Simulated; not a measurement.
A set of 12 reactions (redistribution), with CCSD(T)/CBS values in kJ/mol:

```tsv
reaction	ΔE
`C[SiH2][Se][SiH3]` + `N[SiH2]OP` → `C[SiH2]OP` + `N[SiH2][Se][SiH3]`	11.7
`[SiH3]O/C=[CH]\[GaH2]` + `[SiH3]O[SiH2]S` → `[SiH3]O[SiH2][GaH2]` + `[SiH3]O/C=C\S`	118.0
`N[SiH](O)[SiH2]O` + `C=[C]([AlH2])S` → `C=[C]([AlH2])[SiH2]O` + `N[SiH](O)S`	-124.7
`C[SiH2][GaH][NH2]` + `N[SiH2]C(O)F` → `C[SiH2][GaH][CH](O)F` + `N[SiH2]N`	9.6
`CC(C)[O][Mg][Cl]` + `CC[Si]O` → `C[CH2][Mg][Cl]` + `CC(C)O[Si]O`	-20.7
`N[SiH](O)[SiH2]O` + `[CH3][Ga]([CH3])[NH2]` → `C[SiH2][SiH](N)O` + `[CH3][Ga]([NH2])[OH]`	14.0
`O[SiH](O)[SiH2]Cl` + `[OH][Nb]([OH])([F])=[S]` → `O[SiH](F)[SiH2]Cl` + `[OH][Nb]([OH])([OH])=[S]`	-9.6
`C[SiH2][GaH][NH2]` + `FCN[SiH3]` → `[NH2][GaH][CH2]F` + `C[SiH2]N[SiH3]`	-49.5
`F[SiH](F)[SiH](Cl)Cl` + `F[SiH2]O[SiH2]Cl` → `F[SiH2]O[SiH](Cl)Cl` + `F[SiH](F)[SiH2]Cl`	-7.0
`CC(C)[O][Mg][Cl]` + `[F][Sn-]1[O]C=CC=[O+]1` → `[Cl][Mg-]1[O]C=CC=[O+]1` + `CC(C)[O][Sn][F]`	-68.9
`CC(C)[O][Mg][Cl]` + `O[SiH3]` → `CC(C)[O][Mg][OH]` + `[SiH3]Cl`	73.8
`C[SiH2][GaH][NH2]` + `[F][AlH][CH2]S` → `[NH2][GaH][CH2]S` + `C[SiH2][AlH][F]`	22.2
```

Program: an electronic-structure code. Geometries: PBE0-D4/def2-TZVP. ΔE: electronic, gas phase. CCSD(T)/CBS adds triple-zeta CCSD(T) − MP2 to the extrapolated MP2 energy (def2 sets, frozen cores). This one scheme is used for every species. Double bonds are as drawn, so ΔE can hold a change between cis and trans. DFT in def2-TZVPP. def2 core potentials past Kr. For Ga, Mg, Nb, Se, Sn outer-core shells are correlated without core-valence functions, which leaves a few kJ/mol of doubt a bond. Scalar relativity is left out up to krypton. One conformer a species, not always the lowest. Close contacts that the SMILES don't draw, and that count in the energies: H···Ga 2.02 Å in `[SiH3]O/C=[CH]\[GaH2]`.

Task: Give the mean, mean absolute and largest difference (level minus CCSD(T)/CBS, kJ/mol) for: PBE-D4, PBE0-D4, ωB97X-V, ωB97M-V, B2PLYP, PBE, PBE0, HF/def2-TZVPP, SCS-MP2/def2-TZVPP, HF/def2-QZVPP, MP2/def2-QZVPP, HF/CBS(def2), MP2/CBS(def2), CCSD/CBS(def2). (An estimate is asked.)

Result: The calculation gave: 
```csv
level,mean,mean absolute,largest
PBE-D4,1.5,8.7,24.0
PBE0-D4,0.9,5.3,16.6
ωB97X-V,0.4,3.4,-7.2
ωB97M-V,-0.2,3.0,-8.4
B2PLYP,-0.3,3.1,-7.3
PBE,1.4,9.1,-25.2
PBE0,0.9,5.7,17.4
HF/def2-TZVPP,-1.4,5.9,22.2
SCS-MP2/def2-TZVPP,-1.2,2.5,-5.6
HF/def2-QZVPP,-1.4,5.9,22.3
MP2/def2-QZVPP,-0.8,2.4,-7.4
HF/CBS(def2),-1.4,6.0,22.3
MP2/CBS(def2),-0.6,2.6,-7.1
CCSD/CBS(def2),-0.3,1.3,-3.4
```

The largest T1 diagnostic in the set is 0.023, for `[OH][Nb]([OH])([OH])=[S]` (customary mark 0.02).

CCSD(T)/CBS is a level of theory with its own doubt, and the functionals carry their triple-zeta basis error, so these figures describe this set and don't rank the functionals.

Wall-clock times of runs on species here (5 to 14 atoms): PBE-D4/def2-TZVPP single point (43 runs), 1.1 to 6 s each on 2 to 4 threads, plus one NVIDIA H100 GPU for 2 of the runs; B97M-V/def2-TZVPP single point (34 runs), 3.5 to 17 s each on 2 to 4 threads, plus one NVIDIA H100 GPU for one of the runs; MP2/def2-QZVPP single point (41 runs), 4.3 to 44 s each on 2 to 4 threads, plus one NVIDIA H100 GPU for 2 of the runs; PBE0-D4/def2-TZVP vibrational analysis (34 runs), 13 s to 5 min each on 2 to 4 threads, plus one NVIDIA H100 GPU for one of the runs. They ran on various AMD EPYC, Arm Neoverse and Intel Xeon processors (where recorded). Some hosts and some GPUs were shared, and the program was a development build.
